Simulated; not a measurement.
Calculated with an electronic-structure code (gas phase, PBE0-D4/def2-TZVP geometries, no zero-point term in ΔE). CBS: MP2 limit from def2 TZ/QZ plus the TZ coupled-cluster correction, frozen cores. Functionals use def2-TZVPP. B3LYP here is the variant with VWN-RPA as its local correlation; programs differ in this. One conformer a species, not always the lowest.

Reaction (formal exchange of groups at a B–C bond): `CB(C)CCl` + `CCOCN` → `CB(C)N` + `CCOCCCl`

**Question.** Is it downhill or uphill in electronic energy at CCSD(T)/CBS, and by how much? (An estimate is asked.)

**Answer.** The calculation gave: Downhill: ΔE = -141.4 kJ/mol.

**Question.** What do these levels give: B3LYP-D4, ωB97M-V, B2PLYP, PBE0, B3LYP, MP2/def2-TZVPP, SCS-MP2/def2-TZVPP, CCSD/def2-TZVPP, CCSD(T)/def2-TZVPP, SCS-MP2/def2-QZVPP, HF/CBS(def2), MP2/CBS(def2)? (Best estimate.)

**Answer.** Computed: B3LYP-D4 -139.2, ωB97M-V -139.1, B2PLYP -141.7, PBE0 -137.7, B3LYP -140.9, MP2/def2-TZVPP -142.2, SCS-MP2/def2-TZVPP -141.7, CCSD/def2-TZVPP -140.7, CCSD(T)/def2-TZVPP -140.3, SCS-MP2/def2-QZVPP -142.6, HF/CBS(def2) -141.7, MP2/CBS(def2) -143.4 kJ/mol.

Largest T1 diagnostic among the species: 0.010.

Wall times of runs on species here: PBE0-D4/def2-TZVP vibrational analysis (2 runs), 2.4 to 3.2 min each. They ran on 2 threads of AMD EPYC 7R13 (where recorded), plus one NVIDIA H100 GPU for one of the runs. Some shared hosts and GPUs; development build.
